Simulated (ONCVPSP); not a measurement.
# Os: ONCV pseudisation with PBE, scalar-relativistic reference atom.

ONCVPSP 4.0.1 was run on this input:

```
# ATOM AND REFERENCE CONFIGURATION
# atsym  z   nc   nv     iexc    psfile
  Os 76.00   10    5        4      upf
#
#   n    l    f
    1    0    2.00
    2    0    2.00
    2    1    6.00
    3    0    2.00
    3    1    6.00
    3    2   10.00
    4    0    2.00
    4    1    6.00
    4    2   10.00
    4    3   14.00
    5    0    2.00
    5    1    6.00
    5    2    6.00
    6    0    1.75
    6    1    0.25
#
# PSEUDOPOTENTIAL AND OPTIMIZATION
# lmax
    2
#
#   l,   rc,      ep,       ncon, nbas, qcut
    0    1.85    0.00    3    8    8.50
    1    2.00    0.00    4    7    7.40
    2    2.45    0.00    3    8    6.80
#
# LOCAL POTENTIAL
# lloc, lpopt,  rc(5),   dvloc0
    4    5    1.60    0.00
#
# VANDERBILT-KLEINMAN-BYLANDER PROJECTORs
# l, nproj, debl
    0    2    2.10
    1    2    1.90
    2    2    2.30
#
# MODEL CORE CHARGE
# icmod, fcfact, rcfact
    1    0.50    0.00
#
# LOG DERIVATIVE ANALYSIS
# epsh1, epsh2, depsh
   -5.00    5.00    0.04
#
# OUTPUT GRID
# rlmax, drl
    6.00    0.01
#
# TEST CONFIGURATIONS
# ncnf
    4
# nvcnf
#   n    l    f
    5
    5    0    2.00
    5    1    6.00
    5    2    6.00
    6    0    2.00
    6    1    0.00
#
    5
    5    0    2.00
    5    1    6.00
    5    2    6.00
    6    0    1.00
    6    1    0.00
#
    5
    5    0    2.00
    5    1    6.00
    5    2    6.00
    6    0    0.00
    6    1    0.00
#
    5
    5    0    2.00
    5    1    6.00
    5    2    6.00
    6    0    0.00
    6    1    1.00
#
```

Command:

```bash
oncvpsp.x < Os.dat > Os.out
```

Resulting log (shortened: citation, most of the input echo, consistency checks and plot data are left out):

```
ONCVPSP  (Optimized Norm-Conservinng Vanderbilt PSeudopotential)
scalar-relativistic version 4.0.1

#   n    l    f        energy (Ha)
    1    0    2.00    -2.7150911E+03
    2    0    2.00    -4.7286679E+02
    2    1    6.00    -4.1169735E+02
    3    0    2.00    -1.1005679E+02
    3    1    6.00    -9.2099366E+01
    3    2   10.00    -7.2056121E+01
    4    0    2.00    -2.3240068E+01
    4    1    6.00    -1.7351482E+01
    4    2   10.00    -1.0044994E+01
    4    3   14.00    -1.9277266E+00
    5    0    2.00    -3.3821549E+00
    5    1    6.00    -1.8861222E+00
    5    2    6.00    -2.4635536E-01
    6    0    1.75    -2.3818923E-01
    6    1    0.25    -5.5833806E-02

Reference configufation results
  iterations    30
  all-electron total energy (Ha)   -1.72538082D+04

Begin loop to  construct optimized pseudo wave functions
and semi-local pseudopoentials for all angular momenta

Calculating optimized projector #   1

 for l=   0

    Fraction of norm inside rc  0.983631
    Optimizing pswf for qcut=   8.51 a_B^-1,  ecut=  36.17 Ha
    Residual kinetic energy error=  1.47D-08 Ha

    Energy error per electron        Cutoff
         Ha          eV             Ha
         0.01000     0.27211       15.77
         0.00100     0.02721       21.18
         0.00010     0.00272       25.35
         0.00001     0.00027       28.90

Calculating optimized projector #   2

 for l=   0

    Fraction of norm inside rc  0.119070
    Optimizing pswf for qcut=   8.51 a_B^-1,  ecut=  36.17 Ha
    Residual kinetic energy error=  1.09D-08 Ha

    Energy error per electron        Cutoff
         Ha          eV             Ha
         0.01000     0.27211       12.60
         0.00100     0.02721       19.39
         0.00010     0.00272       24.44
         0.00001     0.00027       28.44

Calculating optimized projector #   1

 for l=   1

    Fraction of norm inside rc  0.963413
    Optimizing pswf for qcut=   7.41 a_B^-1,  ecut=  27.45 Ha
    Residual kinetic energy error=  3.82D-08 Ha

    Energy error per electron        Cutoff
         Ha          eV             Ha
         0.01000     0.27211       10.73
         0.00100     0.02721       13.77
         0.00010     0.00272       16.52
         0.00001     0.00027       18.86

Calculating optimized projector #   2

 for l=   1

    Fraction of norm inside rc  0.035315
    Optimizing pswf for qcut=   7.41 a_B^-1,  ecut=  27.45 Ha
    Residual kinetic energy error=  9.32D-08 Ha

    Energy error per electron        Cutoff
         Ha          eV             Ha
         0.01000     0.27211        6.79
         0.00100     0.02721       10.06
         0.00010     0.00272       12.56
         0.00001     0.00027       14.94

   Wellstate for l =  2  n =  7
     eigenvalue =   2.0536
     asymptotic potential =   2.5536
     half-point radius =  3.9647

Calculating optimized projector #   1

 for l=   2

    Fraction of norm inside rc  0.822919
    Optimizing pswf for qcut=   6.80 a_B^-1,  ecut=  23.09 Ha
    Residual kinetic energy error=  2.42D-08 Ha

    Energy error per electron        Cutoff
         Ha          eV             Ha
         0.01000     0.27211       11.25
         0.00100     0.02721       14.35
         0.00010     0.00272       16.88
         0.00001     0.00027       18.97

Calculating optimized projector #   2

 for l=   2

    Fraction of norm inside rc  0.265480
    Optimizing pswf for qcut=   6.80 a_B^-1,  ecut=  23.09 Ha
    Residual kinetic energy error=  2.60D-07 Ha

    Energy error per electron        Cutoff
         Ha          eV             Ha
         0.01000     0.27211       12.57
         0.00100     0.02721       15.47
         0.00010     0.00272       17.95
         0.00001     0.00027       19.91

Construct Vanderbilt / Kleinmman-Bylander projectors

B matrix Hermiticity error, ll=   0
   1   2    4.8177E-04

  Orthonormal projector coefficients -5.2918E+00  3.1444E+00

B matrix Hermiticity error, ll=   1
   1   2    1.4158E-04

  Orthonormal projector coefficients  3.8851E+00  5.0225E-01

B matrix Hermiticity error, ll=   2
   1   2   -2.2489E-04

  Orthonormal projector coefficients  2.5045E+00 -2.5952E-01

Model core correction analysis
  based on d2Exc/dn_idn_j

d2excae - all-electron derivatives

   -2.940330D-02   -2.548929D-02   -1.194719D-02   -1.613886D-03
   -6.810311D-04
   -2.549038D-02   -2.529565D-02   -1.535547D-02   -2.246441D-03
   -6.090434D-04
   -1.197355D-02   -1.545328D-02   -1.640824D-02   -5.933624D-03
   -9.168157D-04
   -1.678692D-03   -2.524165D-03   -6.844314D-03   -6.202911D-03
   -1.127244D-03
   -7.099240D-04   -7.409954D-04   -1.525212D-03   -1.627212D-03
   -3.454498D-04

d2excps - pseudofunction derivatives with no core correction

   -4.787386D-02   -3.611393D-02   -1.378360D-02   -3.443962D-03
   -1.140742D-03
   -3.611643D-02   -3.210615D-02   -1.672969D-02   -3.189704D-03
   -9.183160D-04
   -1.381029D-02   -1.682852D-02   -1.760188D-02   -6.115670D-03
   -9.594153D-04
   -3.509265D-03   -3.469686D-03   -7.033965D-03   -6.414653D-03
   -1.169989D-03
   -1.169754D-03   -1.051589D-03   -1.573872D-03   -1.673705D-03
   -3.596252D-04

rms 2nd derivative error    5.037905E-03

Polynomial model core charge

d2excps - pseudofunction derivatives with core correction

   -2.556252D-02   -2.315501D-02   -1.140136D-02   -1.394428D-03
   -5.873163D-04
   -2.315607D-02   -2.334994D-02   -1.490638D-02   -2.164621D-03
   -5.603450D-04
   -1.142745D-02   -1.500415D-02   -1.703509D-02   -5.930831D-03
   -8.951543D-04
   -1.458529D-03   -2.441879D-03   -6.840339D-03   -6.144071D-03
   -1.115977D-03
   -6.159474D-04   -6.923176D-04   -1.503736D-03   -1.614872D-03
   -3.415708D-04

rms 2nd derivative error    1.112923E-03

Pseudoatom total energy  -92.542826

Diagnostic tests using Vanderbilt-Kleinman-Bylander pseudopotentials
  1 or more projectors used as specified by nproj input data

   l    rcore       rmatch      e in        delta e   norm test  slope test

   0   1.8566069   1.9129775  -3.3821549  -0.0002380   1.0046168   1.0045460
   0   1.8566069   1.9129775  -0.2381892   0.0000848   1.0012200   1.0005814

   1   2.0067520   2.0676814  -1.8861222   0.0000057   1.0001178   1.0001145
   1   2.0067520   2.0676814  -0.0558338   0.0000021   1.0000432   1.0000302

   2   2.4593767   2.5340487  -0.2463554  -0.0000034   1.0000491   1.0000486
   2   2.4593767   2.5340487   2.0536446   0.0000090   1.0001129   1.0001129

 Testing for bound ghosts
   n   l    E NL Schr. Eq   E Basis Diag.   E Cutoff

   1   0       -3.382393       -3.382392     77.06
       0                       -1.076859     77.06  WARNING - GHOST(-)
   2   0       -0.238104       -0.217319     77.06

   2   1       -1.886117       -1.886116     55.84
   3   1       -0.055832        0.006795     55.84

   3   2       -0.246359       -0.246182     57.07

 Testing for highly-localized positive-energy ghosts
       l    <radius>/rc     E Basis Diag.   E Cutoff

Test configuration 0

   n   l     f        eae           eps        diff
   1   0  2.0000-2715.09111978
   2   0  2.0000 -472.86679466
   2   1  6.0000 -411.69735235
   3   0  2.0000 -110.05678528
   3   1  6.0000  -92.09936589
   3   2 10.0000  -72.05612096
   4   0  2.0000  -23.24006783
   4   1  6.0000  -17.35148171
   4   2 10.0000  -10.04499373
   4   3 14.0000   -1.92772664
   5   0  2.0000   -3.38215487   -3.38239291   -2.38D-04
   5   1  6.0000   -1.88612223   -1.88611651    5.73D-06
   5   2  6.0000   -0.24635536   -0.24635873   -3.38D-06
   6   0  1.7500   -0.23818923   -0.23810440    8.48D-05
   6   1  0.2500   -0.05583381   -0.05583173    2.07D-06

    Total energies and differences
      AE_ref= -1.72538082D+04  AE_tst= -1.72538082D+04  dif=  0.00D+00
      PS_ref= -9.25428262D+01  PS_tst= -9.25428262D+01  dif= -1.99D-13
      PSP excitation error=  1.99D-13

Test configuration 1

   n   l     f        eae           eps        diff
   1   0  2.0000-2715.07338289
   2   0  2.0000 -472.84936549
   2   1  6.0000 -411.67992553
   3   0  2.0000 -110.03926245
   3   1  6.0000  -92.08184394
   3   2 10.0000  -72.03862519
   4   0  2.0000  -23.22249729
   4   1  6.0000  -17.33391857
   4   2 10.0000  -10.02745036
   4   3 14.0000   -1.91018119
   5   0  2.0000   -3.36448080   -3.36423861    2.42D-04
   5   1  6.0000   -1.86832863   -1.86807724    2.51D-04
   5   2  6.0000   -0.22987448   -0.22982331    5.12D-05
   6   0  2.0000   -0.22589415   -0.22576235    1.32D-04

    Total energies and differences
      AE_ref= -1.72538082D+04  AE_tst= -1.72538533D+04  dif= -4.51D-02
      PS_ref= -9.25428262D+01  PS_tst= -9.25879627D+01  dif= -4.51D-02
      PSP excitation error= -1.25D-05

Test configuration 2

   n   l     f        eae           eps        diff
   1   0  2.0000-2715.37036965
   2   0  2.0000 -473.14411200
   2   1  6.0000 -411.97472877
   3   0  2.0000 -110.33436812
   3   1  6.0000  -92.37695357
   3   2 10.0000  -72.33356469
   4   0  2.0000  -23.51781572
   4   1  6.0000  -17.62919982
   4   2 10.0000  -10.32261326
   4   3 14.0000   -2.20533468
   5   0  2.0000   -3.66027807   -3.66256528   -2.29D-03
   5   1  6.0000   -2.16520566   -2.16627975   -1.07D-03
   5   2  6.0000   -0.51959560   -0.51989327   -2.98D-04
   6   0  1.0000   -0.48294298   -0.48310804   -1.65D-04

    Total energies and differences
      AE_ref= -1.72538082D+04  AE_tst= -1.72535014D+04  dif=  3.07D-01
      PS_ref= -9.25428262D+01  PS_tst= -9.22358805D+01  dif=  3.07D-01
      PSP excitation error= -1.37D-04

Test configuration 3

psatom: WARNING lschvkbb convergence error n,l,iter=   3   1   5
ea(ii),et,emin,emax -6.608613E-02 -7.269474E-02 -7.269474E-02 -7.269474E-02
run_config: WARNING for fully non-local PS atom, stg. 1
 WARNING no output for configuration 4

Test configuration 4

   n   l     f        eae           eps        diff
   1   0  2.0000-2715.42956177
   2   0  2.0000 -473.20224328
   2   1  6.0000 -412.03281695
   3   0  2.0000 -110.39287306
   3   1  6.0000  -92.43545040
   3   2 10.0000  -72.39197792
   4   0  2.0000  -23.57650988
   4   1  6.0000  -17.68785857
   4   2 10.0000  -10.38118817
   4   3 14.0000   -2.26387945
   5   0  2.0000   -3.71903902   -3.72277471   -3.74D-03
   5   1  6.0000   -2.22384313   -2.22559471   -1.75D-03
   5   2  6.0000   -0.57184680   -0.57231093   -4.64D-04
   6   1  1.0000   -0.29004574   -0.29017882   -1.33D-04

    Total energies and differences
      AE_ref= -1.72538082D+04  AE_tst= -1.72532755D+04  dif=  5.33D-01
      PS_ref= -9.25428262D+01  PS_tst= -9.20098239D+01  dif=  5.33D-01
      PSP excitation error= -3.71D-04
```

Note: ghosts flagged at negative energy: s at -29.3 eV; no localised positive-energy state flagged. A true bound ghost makes a file unfit for plane-wave use.

The run took about 7.1 s on one core of a shared server CPU.
